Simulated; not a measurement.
Born–Oppenheimer molecular dynamics of CH5F3SSi (11 atoms, charge 0, multiplicity 1). It starts from a rough guess of a transition structure, not a stationary point.

These are results of UKS B3LYP-D4/STO-3G, not measurements.

- ensemble: NVE (velocity Verlet)
- time step: 0.5 fs
- steps asked: 150
- starting velocities drawn for: 300 K
- seed: 326267

First frame:

```xyz
11
Properties=species:S:1:pos:R:3
Si -0.580 -0.128 -0.842
C 0.700 -0.749 0.807
F -1.673 0.407 -1.888
F 0.702 0.164 -1.749
F -1.191 -1.601 -0.773
H 0.167 0.530 0.958
S -0.949 1.894 0.621
H 0.122 -1.389 1.467
H 1.547 -0.350 1.375
H 1.202 -1.379 0.072
H -0.046 2.602 -0.049
```

(1) What does the run give?

(2) What happens to the structure?

(3) How do temperature and energy run in time?

## Answers

(1) The run went to its last step.

```
steps done                                               : 150
time covered                                             : 75 fs
mean temperature over the second half                    : 1873 K
spread of the potential energy over the second half      : 23.0 meV per atom
mean potential energy of the second half above the start : -166.4 meV per atom
```

The conserved energy stayed within 0.23 meV per atom of its start (net change 0.062 meV per atom), so the integration is sound. The kinetic energy rose, since the run started high on the potential surface and went downhill. It ends in pieces (CH3F3Si + H2S), so much of that is their flight and rotation, not heat. A run of 0.075 ps of so small a system gives no equilibrium averages. The orbitals were unrestricted but ended closed-shell. Limits of this set-up: minimal basis.

(2) The planned step would form Si1–S7, C2–H6 and break Si1–C2, H6–S7. These pairs go: Si1–S7 2.52 → 3.69 Å, C2–H6 1.39 → 4.73 Å, Si1–C2 2.18 → 1.92 Å, H6–S7 1.79 → 1.46 Å. In the last frame they stand as before the step (other bonds may differ from the relaxed reactants and products). It ends as CH3F3Si + H2S. Pairs count as bonded within 1.25 times the sum of covalent radii (0.12 Å more for H–H). The details hang on the random start.

(3) 
```tsv
time (fs)	T (K)	potential energy less start (eV)	conserved less start (meV/atom)
0	300	0.000	0.00
3.5	347	-0.055	-0.04
7	399	-0.115	0.00
10.5	453	-0.178	-0.02
14	644	-0.401	-0.10
17.5	791	-0.571	0.06
21	1194	-1.042	-0.16
24.5	1238	-1.092	-0.09
28	1070	-0.895	0.00
31.5	1133	-0.969	-0.05
35	1263	-1.120	0.03
38.5	1506	-1.404	-0.10
42	1680	-1.606	-0.04
45.5	1708	-1.639	-0.02
49	1691	-1.620	-0.14
52.5	1694	-1.621	0.06
56	2106	-2.102	-0.13
59.5	2290	-2.317	-0.20
63	2026	-2.008	0.01
66.5	1955	-1.927	-0.10
70	1933	-1.901	-0.03
73.5	1952	-1.922	-0.01
```

Time of the run: 10 min on 1 thread of Arm Neoverse V2, on a shared host, peak memory 0.17 GiB.
